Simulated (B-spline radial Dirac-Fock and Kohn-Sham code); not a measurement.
## No⁺: scattering cross sections and density moments

System: nobelium as No⁺ in the configuration [Rn] 5f14 6d1 (not the ground configuration).

The computed values come from a radial atomic solver: relativistic Hartree-Fock (Dirac-Fock) wave functions, averaged over the configuration.

```
Sum of ⟨r⟩                          : 53.78 bohr
Sum of ⟨r²⟩                         : 64.40 bohr²
Sum of ⟨1/r⟩                        : 957.39 per bohr
Langevin diamagnetic susceptibility : -51.0 × 10⁻⁶ cm³/mol
Lamb shielding (α²/3)Σ⟨1/r⟩         : 16990 ppm
```

Coherent scattering is the Thomson cross section weighted by f₀², without anomalous dispersion; incoherent scattering is Klein-Nishina weighted by S. The Lamb formula is the non-relativistic shielding expression. Electron correlation is left out.

```
hν (keV)  coherent (b)  incoherent (b)  incoherent per electron (b)
       5          4475           9.514                       0.0942
  8.0478          3271           14.56                        0.144
 17.4793          1595           25.33                        0.251
      20          1369           27.33                        0.271
     100         131.9           40.58                        0.402
     200         40.25           37.26                        0.369
     500         7.616           28.24                        0.280
    1000         2.044           21.03                        0.208
```

Incoherent scattering overtakes coherent scattering between 200 and 500 keV.
